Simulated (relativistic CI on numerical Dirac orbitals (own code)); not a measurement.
Line list: Electric-dipole lines, Rf XXXVII

Method of calculation: Dirac-Coulomb-Breit CI, separate exchange-only KLI orbitals for each configuration, a model potential for QED, unscaled Slater integrals (own radial code, finite nucleus).

Configuration list (outside the closed core [Kr] 4d10): 4f14 5s2 5p6, 4f14 5s2 5p5 5d, 4f14 5s2 5p5 5f, 4f14 5s 5p6 5d, 4f14 5s2 5p5 5g, 4f14 5s 5p6 5f, 4f14 5s2 5p5 6s, 4f14 5s 5p6 5g, 4f14 5s2 5p5 6p, 4f14 5s2 5p5 6d, 4f14 5s 5p6 6s, 4f13 5s2 5p6 5d, 4f14 5s 5p6 6p, 4f14 5s2 5p5 6f, 4f14 5p6 5d 5f, 4f14 5s2 5p5 7s, 4f14 5p6 5d2, 4f14 5p5 5d3, 4f14 5p5 5d2 5f, 4f14 5p5 5d2 5g, 4f14 5p5 5d2 6s, 4f14 5p6 5f2, 4f14 5p5 5d 5f2, 4f14 5p5 5f3, 4f14 5p5 5f2 5g, 4f14 5p5 5f2 6s, 4f14 5p6 5g2, 4f14 5p5 5d 5g2, 4f14 5p5 5f 5g2, 4f14 5p5 5g3, 4f14 5p5 5g2 6s. Double excitations out of closed p, d and f shells are left out; levels of such configurations are missing from the list, as are those of other unlisted configurations, and high levels can miss mixing partners. These lack a partner that the ground configuration has and come out too high: 4f14 5s2 5p5 6p, 4f14 5s2 5p5 6d, 4f13 5s2 5p6 5d, 4f14 5s2 5p5 6f, 4f14 5s2 5p5 7s.

```
λ vac (Å)                       Lower                       Upper   A (s⁻¹)  E lower (Ry)  E upper (Ry)
   39.835   4f14 5s2 5p5 5d 3F°_3 [4]   4f14 5s2 5p5 6p 3D_2 [29]  1.61e+12       10.3557       33.2318
   40.212       4f14 5s2 5p6 1S_0 [1]  4f14 5s2 5p5 5d 1P°_1 [11]  5.01e+12        0.0000       22.6618
   46.995   4f14 5s2 5p5 5d 1D°_2 [7]    4f14 5s 5p6 5d 1D_2 [27]  1.35e+12       12.2345       31.6254
   47.446   4f14 5s2 5p5 5d 3P°_1 [3]    4f14 5s 5p6 5d 3D_1 [22]  1.79e+12       10.2229       29.4294
   47.506   4f14 5s2 5p5 5d 3F°_3 [4]    4f14 5s 5p6 5d 3D_2 [23]  2.09e+12       10.3557       29.5380
   47.559  4f14 5s2 5p5 5g 3H°_6 [39]   4f14 5s 5p6 5g 3G_5 [110]  1.93e+12       38.5182       57.6791
   47.638   4f14 5s2 5p5 5f 3G_5 [18]   4f14 5s 5p6 5f 3F°_4 [60]  1.63e+12       25.9433       45.0724
   47.657   4f14 5s2 5p5 5d 3F°_4 [6]    4f14 5s 5p6 5d 3D_3 [26]  1.92e+12       12.0848       31.2060
   47.692   4f14 5s2 5p5 5f 3G_4 [16]   4f14 5s 5p6 5f 3F°_3 [58]  1.86e+12       25.5961       44.7035
   48.820   4f14 5s2 5p5 5d 3D°_3 [8]    4f14 5s 5p6 5d 3D_3 [26]  9.52e+11       12.5401       31.2060
   59.356  4f14 5s2 5p5 5d 3F°_2 [10]   4f14 5s2 5p5 5f 3G_3 [30]  1.27e+12       21.6099       36.9624
   59.514   4f14 5s2 5p5 5d 3D°_2 [5]   4f14 5s2 5p5 5f 3F_3 [17]  1.01e+12       10.4326       25.7444
   59.793   4f14 5s2 5p5 5d 3F°_3 [4]   4f14 5s2 5p5 5f 3G_4 [16]  1.25e+12       10.3557       25.5961
   59.838   4f14 5s2 5p5 5d 3P°_1 [3]   4f14 5s2 5p5 5f 3D_2 [15]  6.50e+11       10.2229       25.4519
   60.088    4f14 5s 5p6 5d 3D_2 [23]   4f14 5s 5p6 5f 3F°_3 [58]  1.30e+12       29.5380       44.7035
   62.030  4f14 5s2 5p5 5d 1P°_1 [11]   4f14 5s2 5p5 5f 3F_2 [31]  1.09e+12       22.6618       37.3525
   65.368  4f14 5s2 5p5 5d 3P°_2 [12]   4f14 5s2 5p5 5f 3D_3 [32]  1.15e+12       23.6114       37.5520
   65.718    4f14 5s 5p6 5d 3D_3 [26]   4f14 5s 5p6 5f 3F°_4 [60]  1.04e+12       31.2060       45.0724
   65.755   4f14 5s2 5p5 5d 3F°_4 [6]   4f14 5s2 5p5 5f 3G_5 [18]  1.04e+12       12.0848       25.9433
   65.822   4f14 5s2 5p5 5d 1D°_2 [7]   4f14 5s2 5p5 5f 1F_3 [19]  8.28e+11       12.2345       26.0789
   65.925  4f14 5s2 5p5 5d 3F°_3 [13]   4f14 5s2 5p5 5f 3G_4 [33]  1.04e+12       23.7375       37.5602
   66.082   4f14 5s2 5p5 5d 3D°_3 [8]   4f14 5s2 5p5 5f 3F_4 [20]  9.54e+11       12.5401       26.3300
   66.973       4f14 5s2 5p6 1S_0 [1]   4f14 5s2 5p5 5d 1P°_1 [9]  1.61e+12        0.0000       13.6066
   69.864   4f14 5s2 5p5 5f 3F_3 [17]  4f14 5s2 5p5 5g 1G°_4 [43]  5.62e+11       25.7444       38.7878
   70.265   4f14 5s2 5p5 5f 3G_4 [16]  4f14 5s2 5p5 5g 3H°_5 [40]  8.30e+11       25.5961       38.5652
   70.430   4f14 5s2 5p5 5d 1P°_1 [9]   4f14 5s2 5p5 5f 1D_2 [21]  6.71e+11       13.6066       26.5452
   72.467   4f14 5s2 5p5 5f 3G_5 [18]  4f14 5s2 5p5 5g 3H°_6 [39]  7.90e+11       25.9433       38.5182
   72.530   4f14 5s2 5p5 5f 3D_3 [32]  4f14 5s2 5p5 5g 3F°_4 [84]  8.61e+11       37.5520       50.1161
   72.608   4f14 5s2 5p5 5f 3F_4 [20]  4f14 5s2 5p5 5g 3G°_5 [44]  7.56e+11       26.3300       38.8804
   138.06  4f14 5s2 5p5 6d 3F°_4 [52]   4f14 5s2 5p5 6f 3G_5 [94]  3.14e+11       44.4102       51.0108
```

Terms are leading LS components. Brackets give the number of a level in order of energy, since labels repeat. The list gives strong lines, with weight on those to low levels, without lines whose two gauges differ by over a factor of 2.5, among the lowest 400 of 5926 levels, so that lines to higher ones, which can be the strongest, are missing. Levels whose partners in the same complex of configurations lie outside the list can be far off, and so can their lines. Rates are taken at the computed energies, electric ones in the length gauge.

At this charge energies of transitions that change n are usually good to better than 1 %, and those within a shell (Δn = 0) to a few per cent.

LS names give the leading component of a level, which can be under half, so a name can repeat, a term be missing and a line seem to break the LS rules.

Run time: the calculation behind this took 9.6 s of wall time on one thread of AMD EPYC 7R43 (Zen 3). The host was shared with other jobs.
